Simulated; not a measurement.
Results of a calculation; reference values are marked as such.
Question: The mean radii <r> (bohr) of the occupied orbitals of an atom or ion are listed with their occupations. Code: a radial shooting solver on a logarithmic mesh with Libxc functionals. Model: scalar-relativistic Kohn-Sham, r2SCAN, spin-unpolarised, spherical densities, finite nucleus; meta-GGA in the generalised Kohn-Sham scheme; Fermi nuclear charge, rms radius of each element as measured or else 0.836 A^(1/3) + 0.57 fm.

| orbital | occ. | <r> |
|---|---|---|
| 1s | 2 | 0.01105 |
| 2s | 2 | 0.04633 |
| 2p | 6 | 0.04520 |
| 3s | 2 | 0.1202 |
| 3p | 6 | 0.1278 |
| 3d | 10 | 0.1173 |
| 4s | 2 | 0.2571 |
| 4p | 6 | 0.2832 |
| 4d | 10 | 0.2925 |
| 4f | 14 | 0.2806 |
| 5s | 2 | 0.5173 |
| 5p | 6 | 0.5904 |
| 5d | 10 | 0.6751 |
| 6s | 2 | 1.113 |
| 6p | 6 | 1.407 |
| 5f | 14 | 0.8962 |
| 7s | 2 | 2.911 |
| 6d | 2 | 2.276 |

Name the element and its charge.

Answer: Z = 105, dubnium, charge +1: Db+ in [Rn] 5f14 6d2 7s2. The 1s radius gives Z: for a bare nucleus <r> = (2 gamma + 1)/(2Z) with gamma = sqrt(1 - (Z/c)^2), 0.01088 bohr for Z = 105, and screening makes it slightly larger (0.01105 here). The occupations add up to 104, and the charge is Z minus that.

Timing: the calculation behind this took 0.21 s of wall time on one thread (processor not recorded).
